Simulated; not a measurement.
Se, configuration [Ar] 3d10 4s2 4p4. Method: scalar-relativistic Kohn-Sham, LDA (Slater exchange, Perdew-Wang correlation), spin-polarised, spherical densities, finite nucleus; open shells are filled with parallel spins first; Fermi nuclear charge, rms radius 4.14 fm; computed with a radial shooting solver on a logarithmic mesh with Libxc functionals.

Normalised radial functions P(r) = r R(r), r in bohr:

r,3d down,4p up
0.003869,0.0000,0.0019
0.004433,0.0001,0.0024
0.005079,0.0001,0.0031
0.005819,0.0001,0.0040
0.006666,0.0002,0.0051
0.007638,0.0003,0.0065
0.00875,0.0004,0.0083
0.01002,0.0006,0.0106
0.01149,0.0009,0.0134
0.01316,0.0013,0.0170
0.01508,0.0018,0.0214
0.01727,0.0027,0.0269
0.01995,0.0040,0.0341
0.02285,0.0058,0.0424
0.02618,0.0084,0.0523
0.03,0.0120,0.0640
0.03437,0.0172,0.0775
0.03937,0.0245,0.0929
0.04511,0.0346,0.1100
0.05168,0.0485,0.1282
0.05921,0.0674,0.1468
0.06784,0.0928,0.1645
0.07772,0.1263,0.1797
0.08904,0.1699,0.1903
0.102,0.2253,0.1936
0.1178,0.2989,0.1860
0.135,0.3836,0.1656
0.1546,0.4834,0.1303
0.1772,0.5968,0.0794
0.203,0.7207,0.0139
0.2325,0.8494,-0.0623
0.2664,0.9750,-0.1428
0.3052,1.0879,-0.2186
0.3497,1.1775,-0.2788
0.4006,1.2340,-0.3128
0.459,1.2501,-0.3116
0.5259,1.2226,-0.2700
0.6025,1.1533,-0.1879
0.6958,1.0409,-0.0625
0.7972,0.9077,0.0819
0.9133,0.7594,0.2380
1.046,0.6076,0.3908
1.199,0.4633,0.5256
1.373,0.3350,0.6299
1.574,0.2286,0.6945
1.803,0.1463,0.7154
2.065,0.0871,0.6938
2.366,0.0479,0.6359
2.711,0.0241,0.5518
3.106,0.0109,0.4529
3.587,0.0042,0.3448
4.11,0.0015,0.2500
4.708,0.0004,0.1692
5.394,0.0001,0.1062
6.18,0.0000,0.0613
7.08,0.0000,0.0323
8.112,0.0000,0.0153

3d down: eigenvalue -53.155 eV, 0 radial nodes, <r> = 0.630 bohr, 90 % of the charge inside 1.05 bohr. 4p up: eigenvalue -7.175 eV, 2 radial nodes at r = 0.208, 0.740 bohr, <r> = 2.27 bohr, 90 % of the charge inside 3.53 bohr.

Time and hardware: the run behind this took 0.15 s (wall time) on one thread (processor not recorded).
